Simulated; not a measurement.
All-electron atom: Pa III in [Xe] 4f14 5d10 5f2 6s1 6p6 6d1 7d1 (not the ground configuration).

Calculated with a radial shooting solver on a logarithmic mesh with Libxc functionals: scalar-relativistic Kohn-Sham, MS2 meta-GGA, spin-unpolarised, spherical densities, finite nucleus; meta-GGA in the generalised Kohn-Sham scheme; Fermi nuclear charge, rms radius 5.6995 fm.

Energy parts (eV):
total: -739805.73
kinetic: 865175.30
electron-nucleus: -1866583.55
Hartree: 274121.22
exchange-correlation: -12518.70

Orbitals (lengths in bohr, moments of r in powers of bohr; r(90%) holds 90 % of the orbital's charge):
orbital  occ.  eigenvalue (eV)  r(90%)
1s          2        -112978.9  0.0257
2s          2        -21067.65  0.0909
2p          6        -17574.13  0.0885
3s          2        -5320.533   0.221
3p          6        -4345.680   0.231
3d         10        -3483.848   0.217
4s          2        -1365.649   0.465
4p          6        -1046.388   0.506
4d         10        -719.0086   0.538
4f         14        -371.1477   0.562
5s          2        -316.8241   0.963
5p          6        -219.4961    1.09
5d         10        -114.8891    1.32
5f          2         -22.3534    2.29
6s          1         -65.7114    2.11
6p          6         -41.7797    2.57
6d          1         -18.6043    3.74
7s          0         -17.6939    4.81
7p          0         -12.3727    6.15
7d          1          -7.4926    8.53

The highest occupied level is 7d at -7.493 eV. The configuration is held as typed, so some empty levels lie below it. The density falls to 0.001 e/bohr^3 at r = 4.14 bohr. Summed over all electrons, <r^2> = 97.44 bohr^2, which gives a Langevin (diamagnetic) susceptibility term of -77.2 x 10^-6 cm^3/mol.

Run time: the run behind this took 0.19 s of wall time on one thread (processor not recorded).
